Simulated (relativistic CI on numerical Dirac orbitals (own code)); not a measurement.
# Line list: Electric-dipole lines, Rg⁴¹⁺

These numbers are calculated, not measured: Dirac-Coulomb-Breit CI, KLI orbitals optimised for each configuration, model QED (radiative potential, 1s self-energy scaled to tabulated hydrogen-like ionisation energies up to Z = 110 and extrapolated), unscaled Slater integrals (own radial code, finite nucleus).

Configuration list (outside the closed core [Kr] 4d10 4f14): 5s2 5p6 5d2, 5s2 5p6 5d 5f, 5s2 5p5 5d3, 5s2 5p6 5d 5g, 5s2 5p6 5d 6s, 5s2 5p5 5d2 5f, 5s 5p6 5d3, 5s2 5p6 5f 6s, 5s2 5p5 5d2 5g, 5s2 5p6 5d 6p, 5s 5p6 5d2 5f, 5s2 5p6 5f2, 5s2 5p5 5f3, 5s2 5p6 6s2, 5s2 5p5 5f 6s2. Double excitations out of closed p, d and f shells are left out; levels of such configurations are missing from the list, as are those of other unlisted configurations, and high levels can miss mixing partners. These lack a partner that the ground configuration has and come out too high: 5s2 5p5 5d2 5g, 5s 5p6 5d2 5f.

```
λ vac (Å)                   Lower                      Upper   A (s⁻¹)  E lower (Ry)  E upper (Ry)
   29.029    5s2 5p6 5d2 3F_2 [1]    5s2 5p5 5d3 3D°_1 [146]  1.09e+13        0.0000       31.3912
   30.043    5s2 5p6 5d2 3F_2 [1]    5s2 5p5 5d3 3F°_2 [119]  7.30e+12        0.0000       30.3323
   30.365    5s2 5p6 5d2 3F_3 [3]    5s2 5p5 5d3 3H°_4 [173]  2.11e+12        2.7765       32.7870
   30.665    5s2 5p6 5d2 1G_4 [6]    5s2 5p5 5d3 3I°_5 [174]  2.47e+12        3.1197       32.8363
   46.190    5s2 5p6 5d2 3F_2 [1]     5s2 5p5 5d3 1F°_3 [73]  1.29e+12        0.0000       19.7287
   46.561    5s2 5p6 5d2 3F_2 [1]   5s2 5p6 5d 5f 3G°_3 [72]  4.09e+12        0.0000       19.5714
   47.488    5s2 5p6 5d2 3F_3 [3]   5s2 5p6 5d 5f 3G°_4 [89]  3.15e+12        2.7765       21.9659
   47.489    5s2 5p6 5d2 3F_3 [3]   5s2 5p6 5d 5f 3F°_3 [88]  1.80e+12        2.7765       21.9654
   47.785    5s2 5p6 5d2 3P_2 [4]   5s2 5p6 5d 5f 3D°_2 [91]  2.60e+12        3.0164       22.0864
   47.807    5s2 5p6 5d2 1G_4 [6]   5s2 5p6 5d 5f 1H°_5 [93]  4.04e+12        3.1197       22.1811
   48.091    5s2 5p6 5d2 3P_2 [4]   5s2 5p6 5d 5f 3F°_3 [88]  2.35e+12        3.0164       21.9654
   48.105  5s2 5p5 5d3 3F°_3 [13]  5s2 5p5 5d2 5f 3G_4 [142]  2.41e+12       12.3575       31.3009
   48.318  5s2 5p5 5d3 3F°_3 [13]  5s2 5p5 5d2 5f 3F_3 [139]  1.97e+12       12.3575       31.2174
   48.353    5s2 5p6 5d2 1G_4 [6]   5s2 5p6 5d 5f 3G°_4 [89]  1.41e+12        3.1197       21.9659
   49.039    5s2 5p6 5d2 3F_2 [1]   5s2 5p6 5d 5f 3F°_2 [57]  1.74e+12        0.0000       18.5823
   52.779    5s2 5p6 5d2 3F_4 [7]   5s2 5p6 5d 5f 3G°_5 [99]  2.73e+12        5.7495       23.0153
   52.794    5s2 5p6 5d2 3F_3 [3]     5s2 5p5 5d3 1F°_3 [76]  1.05e+12        2.7765       20.0373
   53.074    5s2 5p6 5d2 1D_2 [8]  5s2 5p6 5d 5f 1F°_3 [100]  2.97e+12        5.9449       23.1145
   53.375    5s2 5p6 5d2 3F_4 [7]   5s2 5p6 5d 5f 3F°_4 [96]  3.07e+12        5.7495       22.8224
   53.432    5s2 5p6 5d2 3P_1 [5]   5s2 5p6 5d 5f 3P°_2 [77]  1.37e+12        3.1044       20.1591
   53.465    5s2 5p6 5d2 1D_2 [8]   5s2 5p6 5d 5f 3P°_2 [98]  2.50e+12        5.9449       22.9892
   53.545    5s2 5p6 5d2 1D_2 [8]   5s2 5p6 5d 5f 3P°_1 [97]  2.82e+12        5.9449       22.9636
   53.671    5s2 5p6 5d2 3F_3 [3]   5s2 5p6 5d 5f 3G°_4 [74]  7.11e+11        2.7765       19.7552
   53.865    5s2 5p6 5d2 1G_4 [6]     5s2 5p5 5d3 1F°_3 [76]  1.18e+12        3.1197       20.0373
   54.156    5s2 5p6 5d2 3F_4 [7]     5s2 5p5 5d3 3D°_3 [95]  2.32e+12        5.7495       22.5761
   54.399    5s2 5p6 5d2 3F_3 [3]     5s2 5p5 5d3 3D°_2 [71]  1.46e+12        2.7765       19.5281
   54.779    5s2 5p6 5d2 1G_4 [6]   5s2 5p6 5d 5f 3G°_4 [74]  1.65e+12        3.1197       19.7552
   55.317    5s2 5p6 5d2 3F_2 [1]     5s2 5p5 5d3 3D°_1 [34]  1.47e+12        0.0000       16.4735
   55.561    5s2 5p6 5d2 1G_4 [6]   5s2 5p6 5d 5f 3H°_5 [70]  7.43e+11        3.1197       19.5208
   56.408    5s2 5p6 5d2 3F_2 [1]     5s2 5p5 5d3 3F°_2 [33]  9.73e+11        0.0000       16.1548
```

Terms are leading LS components. Brackets give the number of a level in order of energy, since labels repeat. The list gives strong lines, with weight on those to low levels, without lines whose two gauges differ by over a factor of 2.5, among the lowest 200 of 1637 levels, so that lines to higher ones, which can be the strongest, are missing. Levels whose partners in the same complex of configurations lie outside the list can be far off, and so can their lines. Rates are taken at the computed energies, electric ones in the length gauge.

At this charge energies of transitions that change n are usually good to better than 1 %, and those within a shell (Δn = 0) to a few per cent.

LS names give the leading component of a level, which can be under half, so a name can repeat, a term be missing and a line seem to break the LS rules.

The calculation behind this took 2.8 s (wall time) on one thread of Arm Neoverse N1. The host was shared, so the time is rough.
